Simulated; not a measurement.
Values are calculated unless marked as measured or tabulated.
Exchange energies: the exact (Fock) value of the Kohn-Sham orbitals and density-functional approximations, in hartree. Species: Ge2+ [Ar] 3d10 4s2; Os3+ [Xe] 4f14 5d5; No+ [Rn] 5f14 7s1. Code: a radial shooting solver on a logarithmic mesh with Libxc functionals. Model: non-relativistic Kohn-Sham, LDA (Slater exchange, Perdew-Wang correlation), spin-polarised, spherical densities, point nucleus. Every spin shell is full or empty, so the densities are truly spherical. Functionals are evaluated on that one density, not self-consistently.

functional      Ge2+      Os3+       No+
exact       -76.7806  -316.106  -511.515
LDA          -72.465   -304.00   -494.37
B88          -77.000   -316.54   -512.01
PBEsol       -74.919   -310.52   -503.44
revPBE       -76.788   -315.52   -510.41
RPBE         -76.849   -315.63   -510.54
WC           -76.155   -314.30   -508.89
r2SCAN       -76.873   -315.73   -510.46
Tao-Mo       -76.451   -313.67   -507.50

Run times: 3 timed runs behind this took 0.19 to 0.33 s of wall time each, on one thread (processor not recorded).
